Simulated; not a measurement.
Results of a calculation; reference values are marked as such.
Question: Numerical settings for neutral radon, [Rn]. Code: a radial shooting solver on a logarithmic mesh with Libxc functionals. Model: scalar-relativistic Kohn-Sham, LDA (Slater exchange, Perdew-Wang correlation), spin-unpolarised, spherical densities, finite nucleus; Fermi nuclear charge, rms radius 5.6915 fm. The defaults (mesh step 0.008 in ln r, mesh end at 40 bohr or more with all orbitals vanishing there, Anderson mixing 0.5 over 9 steps, residual threshold near 1e-9 with the energy settled to 1e-9 hartree or 1e-11 of itself, here a cap of 52 iterations) give E = -23535.188 hartree and 6p at -7.893 eV in 14 iterations. Run on one thread of a shared host, so times are rough (Arm Neoverse N1): 0.2 s of CPU time, 0.2 s wall, 14 iterations on 2440 mesh points. One setting is changed at a time: mesh step in ln r 0.003; mesh step in ln r 0.05; mesh step in ln r 0.12; mesh end (bohr) 1; mesh end (bohr) 8; residual threshold 1e-13; residual threshold 1e-16; mixing 0.01; linear mixing, mixing 0.5; linear mixing, mixing 0.05; mixing history 20; iteration cap 3. Which runs fail to converge, and which converge to a wrong energy?

Answer: Not converged within the cap: mesh step in ln r 0.12; residual threshold 1e-16; linear mixing, mixing 0.05; iteration cap 3. Settled on a wrong energy, with an occupied level pushed above zero by the early mesh end: mesh end (bohr) 1 (+471 hartree). Apart from these: settings that end as converged yet miss the energy by more than 1 mhartree: mesh end (bohr) 8 (+0.00126 hartree).
